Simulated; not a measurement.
Species: At. Configuration: [Hg] 6p5.

Calculated with a radial shooting solver on a logarithmic mesh with Libxc functionals: Dirac Kohn-Sham, PBE, spin-unpolarised, spherical densities, point nucleus; open shells fill j = l - 1/2 first.

Energy parts (hartree):
total: -22927.6745
kinetic: 27082.0104
electron-nucleus: -58354.1453
Hartree: 8760.1805
exchange-correlation: -415.7201

Orbitals (lengths in bohr, moments of r in powers of bohr; r(90%) holds 90 % of the orbital's charge):
orbital  occ.  eigenvalue (hartree)  r(90%)       <r^4>  small-component weight
1s1/2       2             -3519.040  0.0281   2.949e-07                1.06e-01
2s1/2       2             -637.3209   0.100  0.00004160                2.47e-02
2p1/2       2             -612.7564  0.0872  0.00002434                2.48e-02
2p3/2       4             -517.1800  0.0995  0.00004102                2.15e-02
3s1/2       2             -155.4573   0.244    0.001493                8.35e-03
3p1/2       2             -144.3616   0.235    0.001286                8.30e-03
3p3/2       4             -122.8147   0.259    0.001886                7.36e-03
3d3/2       4             -104.8118   0.233    0.001222                7.25e-03
3d5/2       6             -100.2828   0.240    0.001368                7.00e-03
4s1/2       2             -36.59813   0.520     0.03192                2.92e-03
4p1/2       2             -31.73446   0.527     0.03331                2.82e-03
4p3/2       4             -26.35379   0.576     0.04774                2.46e-03
4d3/2       4             -18.48855   0.595     0.05337                2.26e-03
4d5/2       6             -17.48561   0.611     0.05925                2.17e-03
4f5/2       6              -7.23756   0.653     0.07889                1.81e-03
4f7/2       8              -6.99895   0.662     0.08335                1.78e-03
5s1/2       2              -6.81488    1.12      0.6928                8.35e-04
5p1/2       2              -5.07957    1.20      0.8978                7.46e-04
5p3/2       4              -3.98423    1.32       1.334                6.29e-04
5d3/2       4              -1.52280    1.64       3.163                4.41e-04
5d5/2       6              -1.37914    1.70       3.645                4.15e-04
6s1/2       2              -0.70034    2.85       28.64                1.49e-04
6p1/2       2              -0.31999    3.55       70.10                9.86e-05
6p3/2       3              -0.21208    4.17       133.7                7.16e-05

The highest occupied level is 6p3/2 at -5.771 eV. The density falls to 0.001 e/bohr^3 at r = 4.65 bohr. For comparison, the ionisation energy in NIST's Atomic Spectra Database is 9.318 eV (measured). In exact Kohn-Sham theory the highest level is minus the ionisation energy, but local and semilocal functionals leave it too shallow, through self-interaction and a potential that decays too fast; potentials with the right tail come closer.

Beside tabulated values, note that spin-unpolarised runs miss the spin-polarisation part of the exchange energy of open shells.

Time and hardware: the run behind this took 5.7 s on one thread (processor not recorded).
